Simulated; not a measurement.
A set of 12 reactions (group exchange), with CCSD(T)/CBS values in kJ/mol:

```tsv
reaction	ΔE
`B[SiH2]N=C` + `CC(=S)C(C)F` → `B[SiH](C)N=C` + `CC(=S)CF`	-23.7
`B[SiH](C)B[SiH3]` + `BO[SiH](C)F` → `BBO[SiH](C)F` + `C[SiH2]B[SiH3]`	7.2
`[OH][SnH3]` + `C=C=C(O)[SiH2]O` → `O[SiH2][SnH2][OH]` + `C=C=CO`	-5.1
`C=C[Si@H](O)[Si@@H](O)Cl` + `CC=O` → `O=CC[SiH](O)Cl` + `C=C[SiH2]O`	-19.7
`FB[O][GeH3]` + `[SiH3]Cl` → `FB[SiH2]Cl` + `[OH][GeH3]`	188.0
`C[Te]C(C)=S` + `CC` → `CC[Te]C` + `CC=S`	39.1
`O[SiH](O)[GeH3]` + SiH₄ → `O[SiH]([SiH3])[GeH3]` + H₂O	102.9
`Cl[CH2][GeH3]` + `[AlH2][SeH]` → `Cl[CH2][AlH][SeH]` + GeH₄	-17.6
`CC[O][GeH]([F])[F]` + `[NH2][AlH][NH2]` → `C[CH2][Al]([NH2])[NH2]` + `[OH][GeH]([F])[F]`	-73.3
`C[Te]C(C)=S` + CH₄ → `C[Te]C` + `CC=S`	46.4
`[NH2][Y]([OH])[F]` + CH₄ → `[CH3][Y]([OH])[F]` + NH₃	126.7
`C[O][AlH][GeH3]` + `FCC1CO1` → `F[CH2][AlH][GeH3]` + `COC1CO1`	181.5
```

Computed with an electronic-structure code on PBE0-D4/def2-TZVP structures; ΔE is electronic, products minus reactants. CCSD(T)/CBS adds triple-zeta CCSD(T) − MP2 to the extrapolated MP2 energy (def2 sets, frozen cores). This one scheme is used for every species. Functionals use def2-TZVPP. B3LYP here is the variant with VWN-RPA as its local correlation; programs differ in this. def2 core potentials past Kr. For Ge, Se, Sn, Te, Y outer-core shells are correlated without core-valence functions, which leaves a few kJ/mol of doubt a bond. Scalar relativity is left out up to krypton. Each species was taken in one conformer, which may not be the lowest.

Question: Give the mean, mean absolute and largest difference (level minus CCSD(T)/CBS, kJ/mol) for: PBE-D4, r2SCAN-D4, PBE0-D4, B3LYP-D4, ωB97X-V, ωB97M-V, B2PLYP, PBE0, B3LYP, HF/def2-TZVPP, MP2/def2-TZVPP, HF/def2-QZVPP, HF/CBS(def2), CCSD/CBS(def2). (Estimate.)

Answer: the program gave:
```csv
level,mean,mean absolute,largest
PBE-D4,-1.0,9.7,17.8
r2SCAN-D4,2.0,4.4,15.6
PBE0-D4,-1.9,5.5,-12.5
B3LYP-D4,1.6,4.0,7.0
ωB97X-V,-1.1,4.2,-10.3
ωB97M-V,-1.3,4.4,-8.9
B2PLYP,2.1,3.3,10.7
PBE0,-2.7,4.6,-11.5
B3LYP,-0.1,4.3,8.9
HF/def2-TZVPP,0.1,14.2,-36.8
MP2/def2-TZVPP,4.1,5.9,10.4
HF/def2-QZVPP,0.2,14.5,-37.2
HF/CBS(def2),0.2,14.6,-37.3
CCSD/CBS(def2),-1.2,2.5,-9.5
```

The largest T1 diagnostic in the set is 0.016, for `CC=S` (customary mark 0.02).

CCSD(T)/CBS is a level of theory with its own doubt, and the functionals carry their triple-zeta basis error, so these figures describe this set and don't rank the functionals.

Wall-clock times of runs on species here (3 to 15 atoms): PBE-D4/def2-TZVPP single point (45 runs), 0.25 to 17 s each on 2 to 4 threads, plus one NVIDIA H100 GPU for 3 of the runs; wB97X-V/def2-TZVPP single point (45 runs), 0.5 to 19 s each on 2 to 4 threads, plus one NVIDIA H100 GPU for 3 of the runs; MP2/def2-QZVPP single point (33 runs), 3.9 to 53 s each on 2 to 4 threads, plus one NVIDIA H100 GPU for 3 of the runs; PBE0-D4/def2-TZVP vibrational analysis (32 runs), 0.8 s to 4.1 min each on 2 to 4 threads, plus one NVIDIA H100 GPU for one of the runs. They ran on various AMD EPYC, Arm Neoverse and Intel Xeon processors (where recorded). Some hosts and some GPUs were shared, so the times are rough. The program was a development build.
